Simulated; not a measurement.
Results of a calculation; reference values are marked as such.
All-electron atom: Fl I in [Rn] 5f14 6d10 7s2 7p2 (a chosen configuration; the ground configuration is not known). Code: a radial shooting solver on a logarithmic mesh with Libxc functionals. Model: Dirac Kohn-Sham, exchange-only PBE, spin-unpolarised, spherical densities, finite nucleus; open shells are shared between the two j in proportion to 2j + 1; Fermi nuclear charge, rms radius 6.1 fm (estimated from 0.836 A^(1/3) + 0.57 fm).

Radial electron density D(r) = 4 pi r^2 rho(r):

r (bohr),D(r) (e/bohr)
0.001004,83.75
0.001404,112.8
0.001949,144.9
0.002706,177.0
0.003787,202.7
0.005257,212.7
0.007298,203.4
0.01021,182.8
0.01418,176.0
0.01968,200.2
0.02754,230.4
0.03823,217.0
0.05307,193.0
0.07426,226.4
0.1031,221.1
0.1431,166.6
0.2002,186.2
0.278,132.3
0.3859,77.65
0.54,75.08
0.7496,44.47
1.041,24.36
1.456,13.22
2.021,5.859
2.806,1.991
3.927,0.5919
5.451,0.1938
7.567,0.05044
10.59,0.006504
14.7,0.0003040

D(r) has 5 maxima, at r = 0.00530, 0.0298, 0.0864, 0.205, 0.471 bohr, and minima at 0.0131, 0.0522, 0.149, 0.402 bohr, inside which lie 2.29, 10.47, 30.23, 63.74 electrons.

The run behind this took 0.2 s of wall time on one thread (processor not recorded).
